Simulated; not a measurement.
Trial structure: TaF4 (intended: SMILES [F][Ta]([F])([F])[F]), every atom displaced at random, sigma 0.30 A.

```xyz
5

Ta     0.4084     0.2092     0.1160
F      0.9941     1.1973    -1.3455
F     -0.5422    -0.9648     1.5221
F     -0.8417    -1.7394    -1.4015
F     -0.0187     1.2977     1.1088
```
Charge 0, spin multiplicity 2.

Task: Does this structure survive relaxation with PBE/def2-TZVP with def2 ECPs, unrestricted as run, and what comes out?

Result: After 8 energy evaluations the energy has fallen by 640.9 kJ/mol and the intended bonds are there. Against the start: Newly counted as bonds: Ta1–F4 (2.77 → 1.88 Å). The end point (D2d): minimum.

Final geometry:
Distances (Å): Ta1–F2 1.879, Ta1–F3 1.879, Ta1–F4 1.879, Ta1–F5 1.879; angles (°): F2–Ta1–F3 140.4, F2–Ta1–F4 96.6, F2–Ta1–F5 96.6, F3–Ta1–F4 96.6, F3–Ta1–F5 96.6, F4–Ta1–F5 140.4.

At the end point <S²> = 0.75. Spin–orbit coupling is left out, which matters for heavy atoms. The multiplicity was held at 2; other spin states were not compared, and one may lie lower. Bonds are judged by distance (1.2 times the sum of covalent radii, 1.32 for bridging hydrogen, 1.5 where pieces are held stiffly; atoms across a flat four-ring of two O, N, S or halogen bridges, and doubly bridged s-block atoms, are not joined).
